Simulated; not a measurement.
Valence configurations of Am II (all share [Rn]). Method: Dirac Kohn-Sham, PBE, spin-unpolarised, spherical densities, point nucleus; open shells fill j = l - 1/2 first; computed with a radial shooting solver on a logarithmic mesh with Libxc functionals. Energies are relative to 5f7 7s1; eigenvalues in eV.

valence,E (eV),e(5f5/2),e(5f7/2),e(6d3/2),e(7p1/2),e(7s1/2)
5f7 7s1,0.000,-9.010,-7.865,-,-,-9.013
5f7.5 7s0.5,0.931,-6.946,-5.851,-,-,-8.388
5f7 7p1,3.254,-10.041,-8.892,-,-6.361,-
5f6.5 7s0.5 7p1,3.277,-12.351,-11.153,-,-6.789,-10.277
5f5 6d2 7s1,7.341,-15.999,-,-9.223,-,-10.208
5f6 7s2,0.489,-13.834,-,-,-,-10.342
5f8,2.494,-5.228,-4.181,-,-,-
5f7 7s0.5 7p0.5,1.619,-9.530,-8.383,-,-6.078,-9.333
5f6.5 7s1 7p0.5,1.540,-11.843,-10.648,-,-6.523,-9.981
5f5.5 7s1.5 7p1,6.627,-17.538,-,-,-7.643,-11.563

NIST lists [Rn] 5f7 7s1 as the ground configuration; this level of theory agrees among the configurations tried. The energies are those of spherical spin-averaged densities, not of single terms.

Cost: 10 timed runs behind this took 0.3 to 0.34 s of wall time each (median 0.33 s), on one thread (processor not recorded).
